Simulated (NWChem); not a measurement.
```tsv
	SMILES	formula	geometry optimised at
A	N#C[O][GeH2][SiH3]	CH5GeNOSi	PBE0/def2-SVP
B	[SiH3][GeH3]	GeSiH6	PBE0/def2-SVP
C	O[SiH](O)[SiH2]Cl	Si2H5O2Cl	B3LYP/6-31G* (spherical d)
D	Cl[SiH2]O[SiH2]O	Si2H5O2Cl	B3LYP/6-31G* (spherical d)
```

**Question.** Rank by dipole moment, lowest first, as NWChem gives it at PBE/def2-TZVP. Flexible species stand in one conformer each, which need not be the lowest.

**Answer.** B (0.07 D), D (0.38 D), C (1.45 D), A (5.21 D)
